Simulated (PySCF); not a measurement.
# Fine-structure interval along the 9-electron series

Calculated with PySCF 2.14 and a two-component X2C-1e Hamiltonian (Gaussian nucleus, no Breit or QED terms), each ion in its own even-tempered basis scaled to its charge; GMP2 freezes nothing and drops the highest virtual spinors. Values in cm⁻¹.

```tsv
ion	configuration	GHF (screened spin-orbit)	GMP2 (screened spin-orbit)	GHF (bare spin-orbit)
Cm⁸⁷⁺	[He] 2s2 2p5	39356000	39359000	40411000
Cf⁸⁹⁺	[He] 2s2 2p5	43697000	43700000	44861000
```

Fill in the row of Bk⁸⁸⁺.

configuration: [He] 2s2 2p5; GHF (screened spin-orbit): 41476000; GMP2 (screened spin-orbit): 41479000; GHF (bare spin-orbit): 42584000.
